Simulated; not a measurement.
All-electron atom: Np36+ in [Kr] 4d10 4f11.

All-electron calculation, scalar-relativistic Kohn-Sham, LDA (Slater exchange, VWN5 correlation), spin-polarised, spherical densities, finite nucleus; open shells are filled with parallel spins first (spin-orbit coupling, left out, can overturn this in heavy ions); Fermi nuclear charge, rms radius 5.7436 fm. Program: a radial shooting solver on a logarithmic mesh with Libxc functionals.

Energy parts (eV):
| part | energy |
|---|---|
| total | -763566.65 |
| kinetic | 903334.45 |
| electron-nucleus | -1864709.71 |
| Hartree | 209168.01 |
| exchange-correlation | -11359.40 |

Orbitals (lengths in bohr, moments of r in powers of bohr; r(90%) holds 90 % of the orbital's charge):
orbital  occ.  eigenvalue (eV)  r(90%)  <1/r>       <r^4>      <r^2>
1s up       1        -120191.0  0.0249  124.9   1.854e-07  0.0002543
1s down     1        -120191.0  0.0249  124.9   1.854e-07  0.0002543
2s up       1        -23574.41  0.0882  29.46  0.00002522   0.003791
2s down     1        -23574.16  0.0882  29.46  0.00002521   0.003791
2p up       3        -19748.38  0.0862  24.49  0.00002313   0.003403
2p down     3        -19748.15  0.0862  24.49  0.00002313   0.003403
3s up       1        -6874.165   0.213  10.88   0.0008810    0.02419
3s down     1        -6870.065   0.213  10.88   0.0008799    0.02417
3p up       3        -5812.663   0.224  9.483    0.001052    0.02597
3p down     3        -5808.354   0.224  9.487    0.001051    0.02595
3d up       5        -4906.747   0.210  8.791   0.0008081    0.02159
3d down     5        -4903.316   0.210  8.795   0.0008062    0.02156
4s up       1        -2602.009   0.440  4.859     0.01630     0.1074
4s down     1        -2596.216   0.440  4.855     0.01634     0.1075
4p up       3        -2244.747   0.474  4.300     0.02178     0.1233
4p down     3        -2239.342   0.474  4.296     0.02184     0.1234
4d up       5        -1895.131   0.494  3.931     0.02517     0.1298
4d down     5        -1889.820   0.494  3.926     0.02527     0.1301
4f up       7        -1536.948   0.486  3.640     0.02295     0.1181
4f down     4        -1530.920   0.487  3.636     0.02313     0.1185

The highest occupied level is 4f down at -1530.9 eV. Spin moment in Bohr magnetons: 3. For comparison, the ionisation energy in NIST's Atomic Spectra Database is 1510 eV (theoretical). In exact Kohn-Sham theory the highest level is minus the ionisation energy; the functional's error, spin-orbit coupling or QED terms that a run lacks, the filling of open shells and the uncertainty of a tabulated value can all part the two. The electron density at the nucleus is 7.419e+06 e/bohr^3 (large components only).

Cost: the run behind this took 0.21 s on one thread (processor not recorded).
